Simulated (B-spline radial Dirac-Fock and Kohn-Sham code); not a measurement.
## X-ray form factors of plutonium in several charge states

The computed values come from a radial atomic solver: Dirac-Fock orbitals of the configuration average with a finite nucleus.

Configurations: Pu⁵⁶⁺ [Kr] 4d2; Pu⁵⁷⁺ [Kr] 4d1; Pu⁶²⁺ [Ar] 3d10 4s2 4p2; Pu⁶³⁺ [Ar] 3d10 4s2 4p1. The first column is f₀ of Pu⁵⁶⁺, the others are differences from it.

```
s (Å⁻¹)   Pu⁵⁶⁺  Δ Pu⁵⁷⁺  Δ Pu⁶²⁺  Δ Pu⁶³⁺
      0  38.000   -1.000   -6.000   -7.000
    0.1  37.897   -0.992   -5.954   -6.947
    0.2  37.591   -0.969   -5.819   -6.791
    0.3  37.092   -0.930   -5.600   -6.537
    0.4  36.411   -0.879   -5.304   -6.194
    0.5  35.569   -0.817   -4.944   -5.776
    0.7  33.490   -0.669   -4.079   -4.774
    0.9  31.053   -0.506   -3.121   -3.661
    1.1  28.464   -0.349   -2.183   -2.568
    1.4  24.680   -0.156   -1.004   -1.189
```
